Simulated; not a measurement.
# Nudged elastic band run: C$_{2}$H$_{5}$AlBFO$_{2}$

Input file:

```yaml
crystal:
  periodic: [false, false, false]
  atoms:
    - { symbol: B, position_ang: [0.455966, -0.010078, 1.170756] }
    - { symbol: C, position_ang: [1.709258, -0.255128, 0.183933] }
    - { symbol: O, position_ang: [1.694016, 0.210127, -0.987583] }
    - { symbol: C, position_ang: [-0.650275, 1.209975, -0.505281] }
    - { symbol: F, position_ang: [-0.845174, 2.379624, -1.192912] }
    - { symbol: Al, position_ang: [-1.374933, -0.678176, -0.842851] }
    - { symbol: O, position_ang: [-0.117275, 1.361106, 0.66735] }
    - { symbol: H, position_ang: [-0.393788, -0.930455, 0.844446] }
    - { symbol: H, position_ang: [0.584961, -0.038325, 2.361755] }
    - { symbol: H, position_ang: [2.581073, -0.872948, 0.499965] }
    - { symbol: H, position_ang: [-2.863086, -0.789482, -0.231576] }
    - { symbol: H, position_ang: [-0.703643, -1.641341, -1.934002] }
basis:
  gaussian: { orbitals: "6-31G" }
hamiltonian:
  xc: pbe
neb:
  order_check: false
  images: 9
  f_tol: 0.05
  max_iterations: 28
  final_atoms:
    - { symbol: B, position_ang: [0.45662408, -0.01107444, 1.17101691] }
    - { symbol: C, position_ang: [1.70942483, -0.25470435, 0.18378126] }
    - { symbol: O, position_ang: [1.69415581, 0.21002485, -0.98791967] }
    - { symbol: C, position_ang: [-0.65059884, 1.2089898, -0.50476696] }
    - { symbol: F, position_ang: [-0.84691699, 2.37855187, -1.19272895] }
    - { symbol: Al, position_ang: [-1.37530766, -0.67786065, -0.84436133] }
    - { symbol: O, position_ang: [-0.11699914, 1.3610293, 0.66744854] }
    - { symbol: H, position_ang: [0.5871277, -0.03741363, 2.36197563] }
    - { symbol: H, position_ang: [-0.39366697, -0.93045335, 0.84611256] }
    - { symbol: H, position_ang: [2.58097019, -0.87277653, 0.50029946] }
    - { symbol: H, position_ang: [-2.86380949, -0.78708605, -0.23279133] }
    - { symbol: H, position_ang: [-0.70390353, -1.64232783, -1.93406612] }
  initial_path:
    images:
      - { positions_ang: [[0.455966, -0.010078, 1.170756], [1.709258, -0.255128, 0.183933], [1.694016, 0.210127, -0.987583], [-0.650275, 1.209975, -0.505281], [-0.845174, 2.379624, -1.192912], [-1.374933, -0.678176, -0.842851], [-0.117275, 1.361106, 0.66735], [-0.393788, -0.930455, 0.844446], [0.584961, -0.038325, 2.361755], [2.581073, -0.872948, 0.499965], [-2.863086, -0.789482, -0.231576], [-0.703643, -1.641341, -1.934002]] }
      - { positions_ang: [[0.53686218, -0.15117841, 1.2793676], [1.58548773, -0.13066262, 0.25198124], [1.53704721, 0.12674892, -0.9408151], [-0.52369018, 1.11462989, -0.58758004], [-0.630034, 2.23094784, -1.33664958], [-1.4756094, -0.56794342, -0.9156182], [-0.0798905, 1.34540038, 0.60736914], [-0.00328761, -1.06357389, 1.03683387], [0.4351207, -0.15106341, 2.36786867], [2.48040383, -0.52084282, 0.53026459], [-2.78778563, -0.83378378, -0.18235686], [-0.99752434, -1.45377968, -2.07666532]] }
      - { positions_ang: [[0.61775837, -0.29227882, 1.3879792], [1.46171745, -0.00619724, 0.32002949], [1.38007843, 0.04337085, -0.89404721], [-0.39710536, 1.01928478, -0.66987909], [-0.414894, 2.08227168, -1.48038717], [-1.5762858, -0.45771084, -0.98838539], [-0.04250599, 1.32969476, 0.54738828], [0.38721278, -1.19669278, 1.22922174], [0.2852804, -0.26380183, 2.37398234], [2.37973466, -0.16873763, 0.56056418], [-2.71248526, -0.87808557, -0.13313772], [-1.29140568, -1.26621836, -2.21932864]] }
      - { positions_ang: [[0.69865455, -0.43337924, 1.4965908], [1.33794718, 0.11826815, 0.38807773], [1.22310964, -0.04000723, -0.84727931], [-0.27052055, 0.92393967, -0.75217813], [-0.19975399, 1.93359551, -1.62412475], [-1.6769622, -0.34747826, -1.06115259], [-0.00512149, 1.31398915, 0.48740742], [0.77771317, -1.32981166, 1.42160961], [0.1354401, -0.37654024, 2.38009601], [2.27906549, 0.18336755, 0.59086376], [-2.63718489, -0.92238735, -0.08391858], [-1.58528702, -1.07865704, -2.36199196]] }
      - { positions_ang: [[0.77955074, -0.57447965, 1.60520239], [1.21417691, 0.24273353, 0.45612598], [1.06614086, -0.12338531, -0.80051141], [-0.14393573, 0.82859456, -0.83447718], [0.01538601, 1.78491935, -1.76786233], [-1.7776386, -0.23724569, -1.13391979], [0.03226302, 1.29828353, 0.42742657], [1.16821356, -1.46293055, 1.61399747], [-0.0144002, -0.48927866, 2.38620967], [2.17839632, 0.53547273, 0.62116335], [-2.56188451, -0.96668913, -0.03469944], [-1.87916836, -0.89109572, -2.50465529]] }
      - { positions_ang: [[0.86044692, -0.71558006, 1.71381399], [1.09040664, 0.36719891, 0.52417422], [0.90917207, -0.20676339, -0.75374352], [-0.01735091, 0.73324945, -0.91677622], [0.23052601, 1.63624319, -1.91159992], [-1.878315, -0.12701311, -1.20668698], [0.06964752, 1.28257791, 0.36744571], [1.55871395, -1.59604944, 1.80638534], [-0.1642405, -0.60201707, 2.39232334], [2.07772715, 0.88757792, 0.65146294], [-2.48658414, -1.01099091, 0.0145197], [-2.1730497, -0.70353439, -2.64731861]] }
      - { positions_ang: [[0.77968235, -0.57467894, 1.60525458], [1.21421027, 0.24281826, 0.45609563], [1.06616882, -0.12340574, -0.80057875], [-0.1440005, 0.82839752, -0.83437437], [0.01503741, 1.78470493, -1.76782573], [-1.77771353, -0.23718262, -1.13422185], [0.03231819, 1.29826819, 0.42744628], [1.3643967, -1.28432228, 1.9175034], [-0.2101258, -0.66770433, 2.08308119], [2.17837576, 0.53550703, 0.62123024], [-2.56202921, -0.96620994, -0.03494251], [-1.87922047, -0.89129308, -2.50466811]] }
      - { positions_ang: [[0.69891779, -0.43377781, 1.49669516], [1.33801391, 0.11843761, 0.38801704], [1.22316557, -0.04004809, -0.84741398], [-0.27065008, 0.92354559, -0.75197252], [-0.20045119, 1.93316666, -1.62405153], [-1.67711206, -0.34735212, -1.06175672], [-0.00501114, 1.31395846, 0.48744684], [1.17007945, -0.97259512, 2.02862146], [-0.25601109, -0.73339158, 1.77383903], [2.27902437, 0.18343614, 0.59099755], [-2.63747428, -0.92142897, -0.08440471], [-1.58539124, -1.07905177, -2.36201761]] }
      - { positions_ang: [[0.61815322, -0.29287669, 1.38813574], [1.46181755, -0.00594304, 0.31993845], [1.38016232, 0.04330956, -0.89424921], [-0.39729967, 1.01869366, -0.66957067], [-0.41593979, 2.0816284, -1.48027734], [-1.5765106, -0.45752163, -0.98929159], [-0.04234048, 1.32964874, 0.54744741], [0.9757622, -0.66086796, 2.13973952], [-0.30189638, -0.79907884, 1.46459687], [2.37967297, -0.16863475, 0.56076485], [-2.71291935, -0.87664799, -0.13386692], [-1.291562, -1.26681045, -2.21936711]] }
      - { positions_ang: [[0.53738865, -0.15197557, 1.27957633], [1.58562119, -0.1303237, 0.25185985], [1.53715907, 0.12666721, -0.94108444], [-0.52394925, 1.11384173, -0.58716882], [-0.63142839, 2.23009014, -1.33650314], [-1.47590913, -0.56769114, -0.91682646], [-0.07966981, 1.34533902, 0.60744798], [0.78144495, -0.34914079, 2.25085758], [-0.34778168, -0.86476609, 1.15535471], [2.48032158, -0.52070564, 0.53053216], [-2.78836442, -0.83186702, -0.18332912], [-0.99773277, -1.45456914, -2.07671662]] }
      - { positions_ang: [[0.45662408, -0.01107444, 1.17101691], [1.70942483, -0.25470435, 0.18378126], [1.69415581, 0.21002485, -0.98791967], [-0.65059884, 1.2089898, -0.50476696], [-0.84691699, 2.37855187, -1.19272895], [-1.37530766, -0.67786065, -0.84436133], [-0.11699914, 1.3610293, 0.66744854], [0.5871277, -0.03741363, 2.36197563], [-0.39366697, -0.93045335, 0.84611256], [2.58097019, -0.87277653, 0.50029946], [-2.86380949, -0.78708605, -0.23279133], [-0.70390353, -1.64232783, -1.93406612]] }
```

Run as:

```bash
$ dft run input.yaml --threads 1 --pin off --max-ram 2048MiB --backend cpu --events-out ev --progress --plain --runs-dir out
```

Output, in part (warnings, iteration lines):

```
NEB end point (image 0): max|allowed force component| = 1.759e-2 eV/Å (the criterion of neb.relax_end_points is 1.000e-2)
NEB end point (image 10): max|allowed force component| = 8.581e-3 eV/Å (the criterion of neb.relax_end_points is 1.000e-2)
NEB iter   1: max|band force component| = 1.628e1 eV/Å  barrier→ = 8.8312 eV  barrier← = 8.8312 eV  Δτ_max = 0.2000 Å  (312 SCF iters)
NEB iter   2: max|band force component| = 4.946e0 eV/Å  barrier→ = 4.6276 eV  barrier← = 4.6276 eV  Δτ_max = 0.1977 Å  (322 SCF iters)
NEB iter   3: max|band force component| = 2.653e0 eV/Å  barrier→ = 3.4313 eV  barrier← = 3.4313 eV  Δτ_max = 0.1976 Å  (306 SCF iters)
NEB iter   4: max|band force component| = 1.839e0 eV/Å  barrier→ = 3.1866 eV  barrier← = 3.1866 eV  Δτ_max = 0.1971 Å  (305 SCF iters)
NEB iter   5: max|band force component| = 1.235e0 eV/Å  barrier→ = 3.1196 eV  barrier← = 3.1196 eV  Δτ_max = 0.1977 Å  (292 SCF iters)
NEB iter   6: max|band force component| = 1.337e0 eV/Å  barrier→ = 3.1005 eV  barrier← = 3.1005 eV  Δτ_max = 0.1015 Å  (282 SCF iters)
NEB iter   7: max|band force component| = 8.429e-1 eV/Å  barrier→ = 3.0041 eV  barrier← = 3.0041 eV  Δτ_max = 0.0999 Å  (287 SCF iters)
NEB iter   8: max|band force component| = 1.221e0 eV/Å  barrier→ = 2.8018 eV  barrier← = 2.8018 eV  Δτ_max = 0.0502 Å  (283 SCF iters)
NEB iter   9: max|band force component| = 1.143e0 eV/Å  barrier→ = 2.6302 eV  barrier← = 2.6302 eV  Δτ_max = 0.1008 Å  (281 SCF iters)
NEB iter  10: max|band force component| = 1.513e0 eV/Å  barrier→ = 2.4938 eV  barrier← = 2.4938 eV  Δτ_max = 0.0501 Å  (285 SCF iters)
NEB iter  11: max|band force component| = 7.554e-1 eV/Å  barrier→ = 2.4225 eV  barrier← = 2.4225 eV  Δτ_max = 0.0502 Å  (283 SCF iters)
NEB iter  12: max|band force component| = 6.431e-1 eV/Å  barrier→ = 2.3683 eV  barrier← = 2.3683 eV  Δτ_max = 0.0501 Å  (278 SCF iters)
NEB iter  13: max|band force component| = 4.527e-1 eV/Å  barrier→ = 2.3404 eV  barrier← = 2.3404 eV  CI = image 7  Δτ_max = 0.0501 Å  (279 SCF iters)
NEB iter  14: max|band force component| = 4.872e-1 eV/Å  barrier→ = 2.3338 eV  barrier← = 2.3338 eV  CI = image 7  Δτ_max = 0.0501 Å  (276 SCF iters)
NEB iter  15: max|band force component| = 4.960e-1 eV/Å  barrier→ = 2.3253 eV  barrier← = 2.3253 eV  CI = image 7  Δτ_max = 0.0501 Å  (280 SCF iters)
NEB iter  16: max|band force component| = 5.162e-1 eV/Å  barrier→ = 2.3175 eV  barrier← = 2.3175 eV  CI = image 7  Δτ_max = 0.0503 Å  (275 SCF iters)
NEB iter  17: max|band force component| = 5.681e-1 eV/Å  barrier→ = 2.3197 eV  barrier← = 2.3197 eV  CI = image 7  Δτ_max = 0.0500 Å  (283 SCF iters)
NEB iter  18: max|band force component| = 6.008e-1 eV/Å  barrier→ = 2.3213 eV  barrier← = 2.3213 eV  CI = image 7  Δτ_max = 0.1003 Å  (281 SCF iters)
NEB iter  19: max|band force component| = 5.959e-1 eV/Å  barrier→ = 2.3109 eV  barrier← = 2.3109 eV  CI = image 7  Δτ_max = 0.1003 Å  (276 SCF iters)
NEB iter  20: max|band force component| = 6.815e-1 eV/Å  barrier→ = 2.2962 eV  barrier← = 2.2962 eV  CI = image 7  Δτ_max = 0.1014 Å  (284 SCF iters)
NEB iter  21: max|band force component| = 7.725e-1 eV/Å  barrier→ = 2.2876 eV  barrier← = 2.2876 eV  CI = image 7  Δτ_max = 0.1005 Å  (279 SCF iters)
NEB iter  22: max|band force component| = 6.712e-1 eV/Å  barrier→ = 2.2848 eV  barrier← = 2.2848 eV  CI = image 7  Δτ_max = 0.1009 Å  (279 SCF iters)
NEB iter  23: max|band force component| = 4.656e-1 eV/Å  barrier→ = 2.2802 eV  barrier← = 2.2802 eV  CI = image 7  Δτ_max = 0.1009 Å  (281 SCF iters)
NEB iter  24: max|band force component| = 4.270e-1 eV/Å  barrier→ = 2.2773 eV  barrier← = 2.2773 eV  CI = image 7  Δτ_max = 0.1007 Å  (280 SCF iters)
NEB iter  25: max|band force component| = 4.375e-1 eV/Å  barrier→ = 2.2753 eV  barrier← = 2.2753 eV  CI = image 7  Δτ_max = 0.0998 Å  (272 SCF iters)
NEB iter  26: max|band force component| = 4.333e-1 eV/Å  barrier→ = 2.2735 eV  barrier← = 2.2735 eV  CI = image 7  Δτ_max = 0.1986 Å  (274 SCF iters)
NEB iter  27: max|band force component| = 4.117e-1 eV/Å  barrier→ = 2.2716 eV  barrier← = 2.2716 eV  CI = image 7  Δτ_max = 0.1982 Å  (279 SCF iters)
NEB iter  28: max|band force component| = 7.241e-1 eV/Å  barrier→ = 2.2703 eV  barrier← = 2.2703 eV  CI = image 7  Δτ_max = 0.1001 Å  (284 SCF iters)
Error: NEB band did not converge after 28 iterations: max|band force component| = 7.24e-1 eV/Å (threshold 5.0e-2); raise `neb.max_iterations` in a new run, which can start from the last band evaluated (`neb.initial_path`, with `crystal.atoms` and `neb.final_atoms` set to its first and last images), …
```

The run ended unconverged. The band didn't meet its force threshold, so its energies are provisional: the largest band force was still 0.72 eV/Å, and over the last iterations the top stayed at 2.27 eV. Neighbouring images lie up to 2.8 Å apart, so the band is torn or far too coarse. Inner images lie below an end point, which means an intermediate or an end that isn't the lowest structure nearby. Limits of this set-up: no polarisation functions.

Final band (atoms are numbered from 1 in the order of the input):

```
image  path coordinate (Å)  energy (eV)  dihedral H8–B1–C2–O3 (°)
    0                 0.00         0.00                        83
    1                 1.99        -0.26                        55
    2                 3.98         0.17                        53
    3                 5.96         0.72                        65
    4                 7.95         2.23                        32
    5                 9.93         2.16                        83
    6                11.91         1.93                       107
    7                13.89         2.27                       132
    8                16.62         0.37                       165
    9                19.35        -0.47                      -147
   10                22.15         0.00                      -155
```

The run took 13 min on 1 thread of Intel(R) Xeon(R) Platinum 8488C (Sapphire Rapids), on a shared host, peak memory 0.16 GiB.
